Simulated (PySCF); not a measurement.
C2H5ClGaN, neutral, multiplicity 1. Atoms are numbered in the order given.

```xyz
10

Ga     0.7234     0.9434     0.0000
H      1.4150     1.1033     1.4074
H      1.4150     1.1033    -1.4074
Cl    -1.4337     1.4489     0.0000
C     -0.4187    -3.6625     0.0000
C      0.0543    -2.2919     0.0000
N      0.4198    -1.1855     0.0000
H     -1.5270    -3.6733     0.0000
H     -0.0540    -4.1924    -0.9021
H     -0.0540    -4.1924     0.9021
```
Charge 0, spin multiplicity 1.

The structure is a stationary point at PBE-D3(BJ)/def2-SVP. The structure was generated by enumeration; whether it is a known compound was not checked.

These are PBE/pcSseg-1 (PySCF) values and carry that method's errors.

GIAO shieldings, no solvent; atoms alike by connectivity are averaged. δ = σ(ref) − σ: ¹H against TMS (σ = 31.49 ppm); ³⁵Cl against HCl (σ = 936.5 ppm); ¹³C against TMS (σ = 182.0 ppm); ¹⁵N against NH3 (σ = 267.0 ppm), references at their B3LYP-D3(BJ)/def2-TZVP geometries, non-relativistic (without spin–orbit terms, shifts of atoms bonded to Cl or Br come out too high).

Computed chemical shifts:
| nucleus | atoms | count | δ (ppm) |
|---|---|---|---|
| ¹H | H2, H3 | 2 | 5.34 |
| ¹H | H8, H9, H10 | 3 | 2.74 |
| ³⁵Cl | Cl4 | 1 | -5.9 |
| ¹³C | C6 | 1 | 125.8 |
| ¹³C | C5 | 1 | 5.3 |
| ¹⁵N | N7 | 1 | 258.1 |
